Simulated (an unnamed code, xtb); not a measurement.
# Ranking isomers of C4H5BBrN

9 gas-phase structures of C4H5BBrN, from a drawn sample of its isomers (lower ones may exist). Each was relaxed with GFN2-xTB:

A. `NC1=CB(Br)C=C1`, a singlet
B. `NB1C=CC=C1Br`, a singlet
C. `NB1C=CC(Br)=C1`, a singlet
D. `NC1=CC=C(Br)B1`, a singlet
E. `NC1=CBC=C1Br`, a singlet
F. `NC1=C(Br)C=CB1`, a singlet
G. `NC1=CC(Br)=CB1`, a singlet
H. `NC1=CBC(Br)=C1`, a singlet
I. `NC1=C(Br)BC=C1`, a singlet

Question: Estimate their order in r2SCAN-D4/def2-SVP energy at these geometries, lowest first.

Answer: Calculated order at r2SCAN-D4/def2-SVP: A (0.000), C (0.047), B (0.069), E (1.393), H (1.459), I (1.502), G (1.654), F (1.806), D (1.956) eV. Less than 1 kcal/mol parts C and B; H and I, so the order within those pairs means little. CCSD(T)/def2-SVP + ΔMP2/def2-TZVPP after further relaxation puts C lowest instead.

Energies above the lowest of each column, in eV; the last columns are at PBE0-D3(BJ)/def2-SVP geometries and were run for some of them only (a dash: not run or not comparable):

```
structure  GFN2-xTB  HF/STO-3G  r2SCAN-D4/def2-SVP  PBE0-D3(BJ)/def2-SVP  CCSD(T)/def2-SVP + ΔMP2/def2-TZVPP
        A     0.000      0.444               0.000                 0.000                               0.169
        C     0.324      0.004               0.047                 0.083                               0.000
        B     0.305      0.000               0.069                 0.086                               0.014
        E     0.971      1.742               1.393                     –                                   –
        H     1.008      1.759               1.459                     –                                   –
        I     1.014      1.794               1.502                     –                                   –
        G     1.159      2.061               1.654                     –                                   –
        F     1.235      2.119               1.806                     –                                   –
        D     1.296      2.200               1.956                     –                                   –
```

CCSD(T)/def2-SVP + ΔMP2/def2-TZVPP puts C lowest of those it was run on, with B within 1 kcal/mol; GFN2-xTB picks A, r2SCAN-D4/def2-SVP picks A, PBE0-D3(BJ)/def2-SVP picks A. CCSD(T)/def2-SVP + ΔMP2/def2-TZVPP orders those it was run on as C (0.000), B (0.014), A (0.169) eV. Less than 1 kcal/mol parts C and B, so the order within that pair means little. Some further structures that were screened fall inside this span and aren't listed. Flexible structures stand in one conformer each, not always the lowest. Frequencies (GFN2-xTB) were run for A, B, C alone. ΔMP2 is the change of the MP2 energy from the smaller to the larger basis.

Over these structures GFN2-xTB departs from r2SCAN-D4/def2-SVP by 0.304 eV on average once a common shift is removed. The r2SCAN-D4/def2-SVP energy: about 10 s on a shared host (unnamed code, xtb 6.7.1).

Hardware used for the timed runs behind this: 2 threads of Intel Xeon at 2.5 GHz (Skylake/Cascade Lake). The machines were shared, and the unnamed code was a development build.
